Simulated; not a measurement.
Reactions of C₂H₆BrNSi (`C=C(Br)N[SiH3]`).

Gas-phase electronic energies from the program, PBE0-D4/def2-TZVP geometries. CCSD(T)/CBS is the MP2 limit (def2-TZVPP, def2-QZVPP) plus CCSD(T) − MP2 in def2-TZVPP, frozen cores. This one scheme is used for every species, atoms too. DFT in def2-TZVPP. B3LYP here is the variant with VWN-RPA as its local correlation; programs differ in this. Open shells (•) are unrestricted, without spin–orbit coupling. Spin–orbit coupling would lower the free atoms: a little for C, Si; clearly for Br. For Br, Ge outer-core shells are correlated without core-valence functions, so the limit isn't a true one: a few kJ/mol of doubt a bond, and 10 to 20 or more in all where bonds break to atoms. Scalar relativity is left out up to krypton. One conformer a species, not always the lowest.

| reaction | B3LYP-D4 (kJ/mol) | PBE0-D4 (kJ/mol) | r2SCAN-D4 (kJ/mol) | CCSD/CBS(def2) (kJ/mol) |
| --- | --- | --- | --- | --- |
| `C=C(Br)N[SiH3]` + `O[Si]Br` → `[SiH3]O[Si]Br` + `C=C(N)Br` | -50 | -44 | -47 | -49 |
| `C=C(Br)N[SiH3]` → `C=C(N)Br` + `[SiH2]` | 282 | 292 | 302 | 283 |
| `C=C(Br)N[SiH3]` → Br• + 2 C• + 6 H• + N• + Si• | 3889 | 3893 | 3887 | 3816 |
| `C=C(Br)N[SiH3]` + H₂ → `C=CN[SiH3]` + HBr | -67 | -67 | -63 | -74 |
| `C=C(Br)N[SiH3]` + `[CH3][AlH2]` → `C=[C](Br)[AlH][CH3]` + `N[SiH3]` | -51 | -49 | -52 | -62 |
| `C=C(Br)N[SiH3]` + `C[NH][GeH3]` → `C[N]([SiH3])[GeH3]` + `C=C(N)Br` | -4 | -5 | -5 | -5 |
| `C=C(Br)N[SiH3]` + `B[CH2][GeH3]` → `B[CH]([SiH3])[GeH3]` + `C=C(N)Br` | 44 | 34 | 38 | 40 |
| `C=C(Br)N[SiH3]` → `N=C[SiH2]CBr` | 50 | 50 | 55 | 43 |
| `C=C(Br)N[SiH3]` + PH₃ → `[SiH3]P` + `C=C(N)Br` | 32 | 19 | 24 | 32 |
| `C=C(Br)N[SiH3]` + `NN[SiH3]` → `NN([SiH3])[SiH3]` + `C=C(N)Br` | -4 | -3 | -5 | -3 |

(1) Give the CCSD(T)/CBS values in the same order. (An estimate is asked.)

Largest T1 diagnostic: 0.014, for `[SiH2]`.

Results:

(1) The calculation gave: -47, 287, 3882, -67, -61, -5, 38, 44, 32, -4 kJ/mol.

Wall times of runs on species here (2 to 13 atoms): PBE0-D4/def2-TZVPP single point (20 runs), 0.05 to 20 s each on 2 to 4 threads; B3LYP-D4/def2-TZVPP single point (20 runs), 0.1 to 22 s each on 2 to 4 threads; MP2/def2-QZVPP single point (12 runs), 10 to 84 s each on 2 to 4 threads; PBE0-D4/def2-TZVP vibrational analysis (16 runs), 0.15 s to 9.5 min each on 2 to 4 threads, plus one NVIDIA H100 GPU for one of the runs. They ran on various AMD EPYC, Arm Neoverse and Intel Xeon processors (where recorded). Some hosts and some GPUs were shared, and the program was a development build.
